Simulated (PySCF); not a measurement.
Molecule: `C=Cc1ccccn1`, C7H7N.

Atoms are numbered as in `[CH2:1]=[CH:2][c:3]1[cH:4][cH:5][cH:6][cH:7][n:8]1` (H(Xn): hydrogen on atom n). Ha(C1) is cis to C3; Hb(C1) is trans to C3.

Geometry PBE0-D3(BJ)/def2-SVP throughout; GIAO in PySCF, gas phase, one conformer, non-relativistic; equivalent atoms averaged; functional PBE0.

Problem. How do the shifts δ (against TMS, NH3 at the same level) depend on the basis set? (a selection of nuclei; ppm; last column core-seconds on shared hosts with different chips, so compare them loosely)

Solution. 
| basis set | functions | C3 | C7 | C1 | N8 | H(C7) | H(C6) | H(C4) | Ha(C1) | H(C2) | core-s |
| --- | --- | --- | --- | --- | --- | --- | --- | --- | --- | --- | --- |
| STO-3G | 47 | 124.4 | 120.6 | 108.4 | 268.5 | 8.78 | 7.07 | 7.05 | 6.74 | 6.71 | 7.3 |
| pcSseg-0 | 86 | 166.3 | 162.2 | 137.0 | 366.8 | 9.03 | 7.02 | 7.02 | 7.61 | 6.80 | 8.8 |
| 6-31G | 86 | 150.0 | 144.5 | 120.5 | 315.4 | 8.95 | 7.18 | 7.07 | 7.55 | 6.90 | 15 |
| 6-31G* | 126 | 147.9 | 143.4 | 117.9 | 299.3 | 8.66 | 6.86 | 6.75 | 7.04 | 6.56 | 23 |
| cc-pVDZ | 147 | 154.2 | 148.4 | 122.1 | 322.2 | 8.65 | 6.90 | 6.83 | 7.14 | 6.61 | 20 |
| def2-SVP | 147 | 153.4 | 147.3 | 121.7 | 323.4 | 8.45 | 6.80 | 6.81 | 7.18 | 6.55 | 18 |
| pcSseg-1 | 171 | 159.5 | 155.2 | 129.1 | 344.6 | 8.72 | 7.03 | 6.97 | 7.37 | 6.69 | 20 |
| aug-cc-pVDZ | 247 | 154.8 | 149.3 | 120.7 | 317.6 | 8.92 | 7.28 | 7.21 | 7.40 | 7.05 | 43 |
| 6-311+G(2d,p) | 258 | 159.0 | 153.5 | 125.5 | 332.8 | 8.86 | 7.21 | 7.16 | 7.30 | 6.96 | 63 |
| def2-TZVP | 290 | 160.9 | 155.1 | 126.6 | 340.5 | 8.83 | 7.18 | 7.14 | 7.30 | 6.99 | 56 |

Problem. Which nucleus among those listed moves most, in ppm?

Solution. N8 (pyridine-type ring nitrogen): from 268.5 ppm with STO-3G to 366.8 ppm with pcSseg-0. The smallest spread is 0.46 ppm, at H(C4). Proton shifts span only some 12 ppm, so a few tenths of a ppm matter as much there as several ppm in carbon.

Problem. Taking the largest basis, def2-TZVP (290 functions), as the yardstick, rank the others by their worst heavy-atom deviation.

Solution. pcSseg-1 4.1 ppm (171 functions), 6-311+G(2d,p) 7.7 ppm (258 functions), def2-SVP 17.1 ppm (147 functions), cc-pVDZ 18.3 ppm (147 functions), aug-cc-pVDZ 22.9 ppm (247 functions), 6-31G 25.1 ppm (86 functions), pcSseg-0 26.3 ppm (86 functions), 6-31G* 41.2 ppm (126 functions), STO-3G 72.0 ppm (47 functions).

A small basis that lands close on one nucleus may do so by chance; judge by the trend and by all nuclei.
